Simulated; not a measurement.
Input file:

```yaml
crystal:
  periodic: [false, false, false]
  atoms:
    - { symbol: Ga, position_ang: [0.0, 0.0, 0.0] }
    - { symbol: Cl, position_ang: [0.0, 0.0, 2.59] }
    - { symbol: "N", position_ang: [1.6714, 0.0, -0.965] }
    - { symbol: H, position_ang: [2.138, -0.9179, -1.2168] }
    - { symbol: H, position_ang: [2.1227, 0.9179, -1.2432] }
    - { symbol: O, position_ang: [-1.5501, 0.0, -0.895] }
    - { symbol: H, position_ang: [-2.0598, -0.8467, -0.6865] }
    - { symbol: "N", position_ang: [0.0999, 2.1139, 0.7032] }
    - { symbol: H, position_ang: [0.4935, 2.3354, 1.6622] }
    - { symbol: Si, position_ang: [-0.4942, 3.4588, -0.3695] }
    - { symbol: H, position_ang: [-0.8499, 2.9175, -1.678] }
    - { symbol: H, position_ang: [-1.6686, 4.0812, 0.2345] }
    - { symbol: H, position_ang: [0.5587, 4.458, -0.5268] }
    - { symbol: H, position_ang: [0.0694, 1.4686, 1.8808] }
basis:
  gaussian: { orbitals: def2-SVP }
hamiltonian:
  xc: pbe
relax:
  f_tol: 0.15
  max_steps: 25
  restrain:
    - { distance: [0, 7], at: 1.93, k: 30.0 }
    - { distance: [13, 1], at: 1.37, k: 30.0 }
    - { distance: [0, 1], at: 3.44, k: 30.0 }
    - { distance: [13, 7], at: 2.26, k: 30.0 }
```

Launched with:

```bash
$ dft run input.yaml --threads 4 --pin off --max-ram 5120MiB --backend cpu --events-out ev --progress --plain --runs-dir out
```

Hardware: 4 threads of Arm Neoverse V2, with other jobs on the host.

Problem. Roughly how long does this run take, and how much memory?

Solution. 34 s, with a peak of 0.24 GiB, for 15 ionic steps.
